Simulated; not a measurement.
All-electron atom: Gd4+ in [Kr] 4d10 4f6.25 5s1.75 5p6 (fractional occupations, a model configuration). All-electron calculation, Dirac Kohn-Sham, PBEsol, spin-unpolarised, spherical densities, point nucleus; open shells fill j = l - 1/2 first. Program: a radial shooting solver on a logarithmic mesh with Libxc functionals.

Unscreened Slater integrals over Kohn-Sham orbitals (eV). Large and small components are both included. Empty in this configuration: 5d3/2.

\begin{tabular}{lr}
integral & value \\ \hline
F0(4f7/2,4f7/2) & 30.915 \\
F2(4f7/2,4f7/2) & 14.724 \\
F4(4f7/2,4f7/2) & 9.2415 \\
F6(4f7/2,4f7/2) & 6.6492 \\
F0(4f7/2,4f5/2) & 31.075 \\
F2(4f7/2,4f5/2) & 14.803 \\
F4(4f7/2,4f5/2) & 9.2915 \\
G2(4f7/2,4f5/2) & 14.769 \\
G4(4f7/2,4f5/2) & 9.2716 \\
G6(4f7/2,4f5/2) & 6.6713 \\
F0(4f7/2,5p3/2) & 19.581 \\
F2(4f7/2,5p3/2) & 6.7895 \\
G2(4f7/2,5p3/2) & 3.3764 \\
G4(4f7/2,5p3/2) & 2.6604 \\
F0(4f7/2,5p1/2) & 20.429 \\
G4(4f7/2,5p1/2) & 3.0248 \\
F0(4f7/2,5d3/2) & 15.851 \\
F2(4f7/2,5d3/2) & 4.4123 \\
G3(4f7/2,5d3/2) & 1.7209 \\
G5(4f7/2,5d3/2) & 1.3270 \\
F0(4f5/2,4f5/2) & 31.237 \\
F2(4f5/2,4f5/2) & 14.883 \\
F4(4f5/2,4f5/2) & 9.3432 \\
F0(4f5/2,5p3/2) & 19.620 \\
F2(4f5/2,5p3/2) & 6.7458 \\
G2(4f5/2,5p3/2) & 3.3116 \\
G4(4f5/2,5p3/2) & 2.6169 \\
F0(4f5/2,5p1/2) & 20.472 \\
G2(4f5/2,5p1/2) & 3.8253 \\
F0(4f5/2,5d3/2) & 15.872 \\
F2(4f5/2,5d3/2) & 4.3730 \\
G1(4f5/2,5d3/2) & 2.0029 \\
G3(4f5/2,5d3/2) & 1.6876 \\
F0(5p3/2,5p3/2) & 16.334 \\
F2(5p3/2,5p3/2) & 8.8707 \\
F0(5p3/2,5p1/2) & 16.745 \\
G2(5p3/2,5p1/2) & 9.0009 \\
F0(5p3/2,5d3/2) & 14.096 \\
F2(5p3/2,5d3/2) & 7.1939 \\
G1(5p3/2,5d3/2) & 8.7265 \\
G3(5p3/2,5d3/2) & 5.4470 \\
F0(5p1/2,5p1/2) & 17.203 \\
F0(5p1/2,5d3/2) & 14.329 \\
G1(5p1/2,5d3/2) & 8.3029 \\
F0(5d3/2,5d3/2) & 12.665 \\
F2(5d3/2,5d3/2) & 6.7640 \\
\end{tabular}

The run behind this needed 0.25 s on one thread (processor not recorded).
